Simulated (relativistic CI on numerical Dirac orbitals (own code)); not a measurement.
# What each ingredient does to the levels of Th XXV

Base calculation: Dirac-Coulomb-Breit CI, separate exchange-only KLI orbitals for each configuration, QED by a radiative potential, unscaled Slater integrals.

Configurations in the expansion (outside the closed core [Kr] 4d10): 4f14 5s2 5p4, 4f14 5s 5p5, 4f14 5s2 5p3 5d, 4f14 5p6, 4f14 5s 5p4 5d, 4f14 5s2 5p3 5f, 4f13 5s2 5p5, 4f14 5s 5p4 5f, 4f14 5s2 5p3 5g, 4f14 5p5 5d, 4f14 5s2 5p3 6s. Double excitations out of closed p, d and f shells are left out; levels of such configurations are missing from the list, as are those of other unlisted configurations, and high levels can miss mixing partners.

The lowest level and the first level of each name with at least 55 % of one term (blank where a level has no safe partner in the second run):

| Level | Base (cm⁻¹) | Shift (cm⁻¹) |
| --- | --- | --- |
| 4f14 5s2 5p4 3P_2 | 0 | 0 |
| 4f14 5s2 5p4 1S_0 | 48610 | -6 |
| 4f14 5s2 5p4 3P_1 | 449441 | +4 |
| 4f14 5s2 5p4 1D_2 | 471691 | +7 |
| 4f14 5s2 5p3 5d 3P°_0 | 785946 | +1697 |
| 4f14 5s2 5p4 3P_0 | 941177 | +12 |
| 4f14 5s 5p5 3P°_2 | 988489 | +1062 |
| 4f14 5s2 5p3 5d 3G°_5 | 1319636 | +1706 |
| 4f14 5s 5p5 3P°_0 | 1460292 | +1114 |
| 4f13 5s2 5p5 3F_4 | 1705066 | +3753 |
| 4f13 5s2 5p5 3G_5 | 1716580 | +3790 |
| 4f13 5s2 5p5 1D_2 | 1734651 | +3793 |
| 4f14 5s 5p4 5d 5F_5 | 1768919 | +2602 |
| 4f14 5s 5p4 5d 3P_0 | 1783949 | +2368 |

At this charge energies of transitions that change n are usually good to better than 1 %, and those within a shell (Δn = 0) to a few per cent.

(1) One thing was changed in a second run, which moved the levels as shown. Which?
A. one mean potential for all configurations
B. P86 correlation estimate
C. QED terms removed
D. configuration mixing switched off
E. Breit term removed
F. only the first 3 configurations

Results:

(1) B. P86 correlation estimate. A correlation estimate moves all levels of a configuration together before mixing; mixed levels move by a weighted share.

LS names give the leading component of a level, which can be under half, so a name can repeat, a term be missing and a line seem to break the LS rules.

Run times: of two timed runs behind this, the shorter needed 1.5 s of wall time and the longer 1.6 s, on one thread of Arm Neoverse N1. The hosts were shared with other jobs, which can slow a run.
